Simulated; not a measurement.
The numbers below are computed, except where a source is named.
Tl11+, 70 electrons, occupied as [Xe] 4f14 5d2 (the NIST ground configuration).

Level of theory: scalar-relativistic Kohn-Sham, r2SCAN, spin-polarised, spherical densities, finite nucleus; open shells are filled with parallel spins first (spin-orbit coupling, left out, can overturn this in heavy ions); meta-GGA in the generalised Kohn-Sham scheme; Fermi nuclear charge, rms radius 5.4759 fm (a radial shooting solver on a logarithmic mesh with Libxc functionals).

Energy parts (eV):
| part | energy |
|---|---|
| total | -549892.91 |
| kinetic | 619146.67 |
| electron-nucleus | -1357319.64 |
| Hartree | 198395.76 |
| exchange-correlation | -10115.70 |

Orbitals (lengths in bohr, moments of r in powers of bohr; <r^-3> diverges for s and p1/2):
orbital,occ.,eigenvalue (eV),<r^2>,<r^-3>,<r^4>
1s up,1,-85886.35,0.0003690,-,3.762e-07
1s down,1,-85886.37,0.0003690,-,3.762e-07
2s up,1,-15486.26,0.005604,-,0.00005453
2s down,1,-15485.81,0.005604,-,0.00005453
2p up,3,-13348.04,0.004756,28150,0.00004494
2p down,3,-13347.68,0.004756,28150,0.00004493
3s up,1,-3857.704,0.03600,-,0.001954
3s down,1,-3857.635,0.03600,-,0.001954
3p up,3,-3239.561,0.03722,6520,0.002173
3p down,3,-3239.456,0.03722,6520,0.002172
3d up,5,-2597.432,0.03087,795.4,0.001672
3d down,5,-2597.157,0.03087,795.4,0.001672
4s up,1,-1019.068,0.1726,-,0.04289
4s down,1,-1018.719,0.1727,-,0.04291
4p up,3,-815.3391,0.1972,1591,0.05729
4p down,3,-815.0358,0.1972,1590,0.05727
4d up,5,-575.1510,0.2217,171.8,0.07728
4d down,5,-574.7700,0.2216,171.7,0.07707
4f up,7,-309.5339,0.2548,34.62,0.1244
4f down,7,-309.0037,0.2534,34.71,0.1224
5s up,1,-320.4017,0.8050,-,0.9049
5s down,1,-318.1123,0.7992,-,0.8926
5p up,3,-260.6116,0.9918,330.5,1.384
5p down,3,-257.7588,0.9835,335.9,1.363
5d up,2,-187.5700,1.353,30.45,2.639
5d down,0,-183.9623,1.340,31.11,2.599
5f up,0,-116.8615,2.344,4.595,8.204
5f down,0,-112.4770,2.379,4.619,8.601
6s up,0,-145.2882,2.928,-,11.58
6s down,0,-141.3177,2.971,-,12.00
6p up,0,-123.7716,3.659,105.9,18.06
6p down,0,-120.0878,3.774,102.3,19.28
6d up,0,-97.1489,5.103,9.910,35.19

The highest occupied level is 5d up at -187.57 eV. The density falls to 0.001 e/bohr^3 at r = 2.26 bohr. For comparison, the ionisation energy in NIST's Atomic Spectra Database is 198 eV (theoretical). In exact Kohn-Sham theory the highest level is minus the ionisation energy, but local and semilocal functionals leave it too shallow, through self-interaction and a potential that decays too fast; potentials with the right tail come closer. Spin moment in Bohr magnetons: 2.

The run behind this needed 0.26 s on one thread (processor not recorded).
